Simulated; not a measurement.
A CCSD(T) single point on `[CH3][Ti-]1([OH])([Cl])[O]C=CC=[O+]1`.

```yaml
crystal:
  periodic: [false, false, false]
  atoms:
    - {symbol: C, position_ang: [1.183199, -1.395841, -1.389475]}
    - {symbol: Ti, position_ang: [1.073307, 0.308219, -0.216533]}
    - {symbol: O, position_ang: [2.302659, 0.237667, 1.072373]}
    - {symbol: Cl, position_ang: [2.110656, 1.582799, -1.747559]}
    - {symbol: O, position_ang: [-0.458454, 1.571268, -0.209566]}
    - {symbol: C, position_ang: [-1.648776, 1.530982, 0.225330]}
    - {symbol: C, position_ang: [-2.216133, 0.469521, 0.904715]}
    - {symbol: C, position_ang: [-1.446778, -0.653965, 1.199683]}
    - {symbol: O, position_ang: [-0.251695, -0.819961, 0.850141]}
    - {symbol: H, position_ang: [2.127694, -1.407300, -1.934444]}
    - {symbol: H, position_ang: [1.075218, -2.289442, -0.774659]}
    - {symbol: H, position_ang: [0.353855, -1.332332, -2.103532]}
    - {symbol: H, position_ang: [3.155720, 0.677023, 1.087769]}
    - {symbol: H, position_ang: [-2.248070, 2.429258, 0.043785]}
    - {symbol: H, position_ang: [-3.239571, 0.530028, 1.245089]}
    - {symbol: H, position_ang: [-1.895833, -1.460623, 1.791280]}
basis:
  gaussian: {orbitals: def2-SVP}
correlation: {method: ccsd_t}
```

```sh
$ dft run in.yaml --threads 4 --pin off --events-out ev --progress --plain --max-ram 66560MiB --backend cuda --devices 0, --max-vram 37GiB
```

The program prints (abridged):

```
Functional definition: HF
1840 factors; integrals over basis functions are off by at most 1.4e-3 eV
mean field evaluation 1: about -45911.8914 eV, gradient 6.7e1 eV
mean field evaluation 2: about -45912.1267 eV, gradient 6.7e1 eV
mean field evaluation 4: about -45922.8205 eV, gradient 9.8e0 eV
mean field evaluation 8: about -45923.1851 eV, gradient 7.1e-1 eV
mean field evaluation 16: about -45923.1899 eV, gradient 1.5e-6 eV
mean field -45923.18986017 eV, -1687.6460995052 hartree, gradient 1.5e-6 eV, S^2 0.000000; 0 other end points of the search recorded, 0 dependent functions left out; unrestricted orbitals would lower it
17 core orbitals not correlated: weight in the atoms' cores, before any rotation towards them, 1.000 or more for the frozen orbitals, at most 0.000 for the correlated occupied ones
reference -45923.18986017 eV, -1687.6460995052 hartree; 30, 30 occupied and 135, 135 virtual orbitals, 1840 factors
second order -41.49812445 eV of doubles, -0.00000000 eV of singles
cycle   1  -41.15898771 eV  change    3.4e-1 eV  update   2.4e-1
cycle   2  -42.41236041 eV  change    -1.3e0 eV  update   1.3e-1
cycle   3  -42.82955253 eV  change   -4.2e-1 eV  update   5.6e-2
cycle   4  -42.89050039 eV  change   -6.1e-2 eV  update   2.0e-2
cycle   5  -42.85872106 eV  change    3.2e-2 eV  update   8.0e-3
cycle   6  -42.85450554 eV  change    4.2e-3 eV  update   3.5e-3
cycle   7  -42.85625409 eV  change   -1.7e-3 eV  update   1.7e-3
cycle   8  -42.85600823 eV  change    2.5e-4 eV  update   8.6e-4
cycle   9  -42.85600204 eV  change    6.2e-6 eV  update   5.3e-4
cycle  10  -42.85678615 eV  change   -7.8e-4 eV  update   3.1e-4
cycle  11  -42.85630218 eV  change    4.8e-4 eV  update   1.8e-4
cycle  12  -42.85613266 eV  change    1.7e-4 eV  update   1.0e-4
cycle  13  -42.85617192 eV  change   -3.9e-5 eV  update   5.2e-5
cycle  14  -42.85619333 eV  change   -2.1e-5 eV  update   2.7e-5
perturbative correction -1.76656554 eV, -0.0649200861 hartree
Total energy: -45967.81261904 eV, -1689.2859556471 hartree
```

It took 8.5 s on 4 threads of an AMD EPYC 7R13 on a shared host and a share of an NVIDIA H100 80 GB, with 0.96 GiB of host memory at the peak.

The correlation energy is -44.623 eV, 4.0 % of it from (T); the T1 diagnostic reads 0.0216.
